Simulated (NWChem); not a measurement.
System: InH$_{5}$O; SMILES of its parts O.[InH3]

The following NWChem deck was run.

```
start job
memory heap 200 mb stack 900 mb global 1100 mb
geometry units angstroms
  In    -0.285572     0.143170    -0.046018
  H     -0.516608     0.656639     1.552587
  H      0.429732     1.226413    -1.155758
  H     -1.081771    -1.225935    -0.651009
  O      1.827897    -0.958240     0.332816
  H      2.510490    -0.367113     0.671295
  H      2.173769    -1.388513    -0.457937
end
basis spherical
  * library def2-svp
end
ecp
  In library def2-ecp
end
dft
  xc xpbe96 cpbe96
  disp vdw 4
  iterations 150
end
driver
  maxiter 120
end
task dft optimize
dft
  grid fine
  convergence energy 1d-8 density 1d-7
end
task dft freq numerical
```

Output (shortened):

```
             Northwest Computational Chemistry Package (NWChem) 7.3.0
             --------------------------------------------------------

 C1  symmetry detected

                             Geometry "geometry" -> ""
                             -------------------------

 Output coordinates in angstroms (scale by  1.889725989 to convert to a.u.)

  No.       Tag          Charge          X              Y              Z
 ---- ---------------- ---------- -------------- -------------- --------------
    1 In                  49.0000    -0.00001349    -0.39529527    -0.00486850
    2 H                    1.0000     1.44818821    -0.60338421    -0.86042494
    3 H                    1.0000     0.05356097    -0.39400853     1.70209553
    4 H                    1.0000    -1.50309552    -0.58164527    -0.76671726
    5 O                    8.0000     0.00081696     2.01708835    -0.06630956
    6 H                    1.0000     0.77743674     2.40870738     0.35013805
    7 H                    1.0000    -0.78196506     2.40309202     0.34394166

 Effective nuclear repulsion energy (a.u.)     164.1797622492

                                Z-matrix (autoz)
                                --------

 Units are Angstrom for bonds and degrees for angles

[...]

      ----------------------
      Optimization converged
      ----------------------

  Step       Energy      Delta E   Gmax     Grms     Xrms     Xmax
  ---- ---------------- -------- -------- -------- -------- --------
@    9    -268.17269969 -1.5D-07  0.00004  0.00001  0.00056  0.00155
                                     ok       ok       ok       ok

                                Z-matrix (autoz)
                                --------

 Units are Angstrom for bonds and degrees for angles

[...]

 Rotational Constants
 --------------------
 A=   1.548871 cm-1  (  2.228430 K)
 B=   0.165999 cm-1  (  0.238831 K)
 C=   0.164610 cm-1  (  0.236832 K)

 Temperature                      =   298.15K
 frequency scaling parameter      =   1.0000

 Zero-Point correction to Energy  =   25.333 kcal/mol  (  0.040372 au)
 Thermal correction to Energy     =   28.577 kcal/mol  (  0.045541 au)
 Thermal correction to Enthalpy   =   29.169 kcal/mol  (  0.046484 au)

 Total Entropy                    =   71.348 cal/mol-K
   - Translational                =   40.615 cal/mol-K (mol. weight = 135.9381)
   - Rotational                   =   23.149 cal/mol-K (symmetry #  =        1)
   - Vibrational                  =    7.584 cal/mol-K

 Cv (constant volume heat capacity) =   16.942 cal/mol-K
   - Translational                  =    2.979 cal/mol-K
   - Rotational                     =    2.979 cal/mol-K
   - Vibrational                    =   10.983 cal/mol-K

[normal modes left out]

 ----------------------------------------------------------------------------
 Normal Eigenvalue ||           Projected Infra Red Intensities
  Mode   [cm**-1]  || [atomic units] [(debye/angs)**2] [(KM/mol)] [arbitrary]
 ------ ---------- || -------------- ----------------- ---------- -----------
    1      -93.058 ||    0.037572           0.867        36.627       4.526
    2       -0.000 ||    0.004273           0.099         4.166       0.515
    3       -0.000 ||    0.007956           0.184         7.756       0.958
    4       -0.000 ||    0.005171           0.119         5.041       0.623
    5       -0.000 ||    0.000694           0.016         0.677       0.084
    6        0.000 ||    0.000013           0.000         0.013       0.002
    7        0.000 ||    0.000780           0.018         0.760       0.094
    8      237.416 ||    0.032489           0.750        31.672       3.914
    9      271.882 ||    0.068042           1.570        66.331       8.197
   10      295.847 ||    0.013428           0.310        13.090       1.618
   11      460.023 ||    0.194325           4.483       189.438      23.410
   12      528.313 ||    0.000075           0.002         0.073       0.009
   13      581.346 ||    0.166580           3.843       162.390      20.068
   14      591.520 ||    0.167244           3.858       163.037      20.148
   15      622.422 ||    0.158906           3.666       154.910      19.143
   16     1577.053 ||    0.045841           1.058        44.688       5.522
   17     1678.703 ||    0.274319           6.329       267.420      33.047
   18     1713.386 ||    0.140597           3.244       137.061      16.937
   19     1716.439 ||    0.279725           6.453       272.689      33.698
   20     3679.065 ||    0.051805           1.195        50.502       6.241
   21     3776.084 ||    0.093361           2.154        91.013      11.247
 ----------------------------------------------------------------------------

 ===============================================================================
      Negative Nuclear Hessian Mode    1  Eigenvalue =    -93.06 cm**(-1)
 -------------------------------------------------------------------------------
   Raw step length:  0.523 angstroms ;  The Raw step for this mode is:
    1 In                  49.0000     0.00095591     0.00000567    -0.00004344
    2 H                    1.0000    -0.07432564    -0.09720068    -0.09645075
    3 H                    1.0000     0.09915217     0.00167508    -0.00340799
    4 H                    1.0000    -0.06536285     0.09615761     0.10070223
    5 O                    8.0000     0.01757041     0.00024518     0.00047487
    6 H                    1.0000    -0.17885446     0.02345737     0.27516724
    7 H                    1.0000    -0.16844893    -0.02862748    -0.27859461

  Geometry after  100.0% step for mode  1; Step length =  0.523 angstroms
   Maximum component (any atom: x,y, or z) displacement:  0.526
    1 In                  49.0000     0.00257833    -0.39069976     0.00026248
    2 H                    1.0000     1.41811192    -0.70063674    -0.98401605
    3 H                    1.0000     0.15890780    -0.38785460     1.75582680
    4 H                    1.0000    -1.61645994    -0.47734234    -0.68301911
    5 O                    8.0000     0.02186336     2.05066286    -0.13039637
    6 H                    1.0000     0.58571688     2.40624693     0.65986226
    7 H                    1.0000    -0.94510294     2.34989087     0.07718253

  Geometry after -100.0% step for mode  1; Step length =  0.523 angstroms
   Maximum component (any atom: x,y, or z) displacement:  0.526
    1 In                  49.0000     0.00066652    -0.39071111     0.00034935
    2 H                    1.0000     1.56676319    -0.50623537    -0.79111455
    3 H                    1.0000    -0.03939655    -0.39120475     1.76264278
    4 H                    1.0000    -1.48573424    -0.66965756    -0.88442357
    5 O                    8.0000    -0.01327745     2.05017251    -0.13134611
    6 H                    1.0000     0.94342580     2.35933219     0.10952779
    7 H                    1.0000    -0.60820507     2.40714583     0.63437174

  Geometry after   50.0% step for mode  1; Step length =  0.261 angstroms
   Maximum component (any atom: x,y, or z) displacement:  0.263
    1 In                  49.0000     0.00210038    -0.39070260     0.00028419
    2 H                    1.0000     1.45527473    -0.65203640    -0.93579067
    3 H                    1.0000     0.10933171    -0.38869214     1.75753079
    4 H                    1.0000    -1.58377852    -0.52542115    -0.73337022
    5 O                    8.0000     0.01307816     2.05054027    -0.13063380
    6 H                    1.0000     0.67514411     2.39451825     0.52227864
    7 H                    1.0000    -0.86087847     2.36420461     0.21647983

  Geometry after  -50.0% step for mode  1; Step length =  0.261 angstroms
   Maximum component (any atom: x,y, or z) displacement:  0.263
    1 In                  49.0000     0.00114448    -0.39070827     0.00032763
    2 H                    1.0000     1.52960037    -0.55483571    -0.83933992
    3 H                    1.0000     0.01017954    -0.39036721     1.76093878
    4 H                    1.0000    -1.51841567    -0.62157876    -0.83407246
    5 O                    8.0000    -0.00449225     2.05029510    -0.13110867
    6 H                    1.0000     0.85399857     2.37106087     0.24711140
    7 H                    1.0000    -0.69242954     2.39283209     0.49507444

  Geometry after   38.0% step for mode  1; Step length =  0.199 angstroms
   Maximum component (any atom: x,y, or z) displacement:  0.200
    1 In                  49.0000     0.00198557    -0.39070328     0.00028941
    2 H                    1.0000     1.46420195    -0.64036167    -0.92420602
    3 H                    1.0000     0.09742259    -0.38889333     1.75794012
    4 H                    1.0000    -1.57592782    -0.53697059    -0.74546552
    5 O                    8.0000     0.01096779     2.05051083    -0.13069084
    6 H                    1.0000     0.69662623     2.39170079     0.48922845
    7 H                    1.0000    -0.84064616     2.36764304     0.24994168

  Geometry after  -38.0% step for mode  1; Step length =  0.199 angstroms
   Maximum component (any atom: x,y, or z) displacement:  0.200
    1 In                  49.0000     0.00125929    -0.39070759     0.00032242
    2 H                    1.0000     1.52067316    -0.56651044    -0.85092457
    3 H                    1.0000     0.02208865    -0.39016602     1.76052945
    4 H                    1.0000    -1.52626637    -0.61002932    -0.82197716
    5 O                    8.0000    -0.00238188     2.05032455    -0.13105164
    6 H                    1.0000     0.83251645     2.37387833     0.28016160
    7 H                    1.0000    -0.71266185     2.38939366     0.46161258

  Geometry after   19.0% step for mode  1; Step length =  0.099 angstroms
   Maximum component (any atom: x,y, or z) displacement:  0.100
    1 In                  49.0000     0.00180400    -0.39070436     0.00029766
    2 H                    1.0000     1.47831975    -0.62189886    -0.90588566
    3 H                    1.0000     0.07858911    -0.38921150     1.75858746
    4 H                    1.0000    -1.56351246    -0.55523527    -0.76459343
    5 O                    8.0000     0.00763037     2.05046426    -0.13078104
    6 H                    1.0000     0.73059878     2.38724518     0.43696173
    7 H                    1.0000    -0.80865008     2.37308070     0.30285941

  Geometry after  -19.0% step for mode  1; Step length =  0.099 angstroms
   Maximum component (any atom: x,y, or z) displacement:  0.100
    1 In                  49.0000     0.00144086    -0.39070651     0.00031417
    2 H                    1.0000     1.50655536    -0.58497325    -0.86924493
    3 H                    1.0000     0.04092214    -0.38984785     1.75988212
    4 H                    1.0000    -1.53868173    -0.59176464    -0.80284925
    5 O                    8.0000     0.00095554     2.05037112    -0.13096144
    6 H                    1.0000     0.79854390     2.37833394     0.33242831
    7 H                    1.0000    -0.74465793     2.38395601     0.40869486
```

Level: PBE-D3(BJ)/def2-SVP with def2 effective core potentials on In. def2 effective core potentials on In; no spin-orbit coupling. The optimisation ended at a saddle point (imaginary frequency).
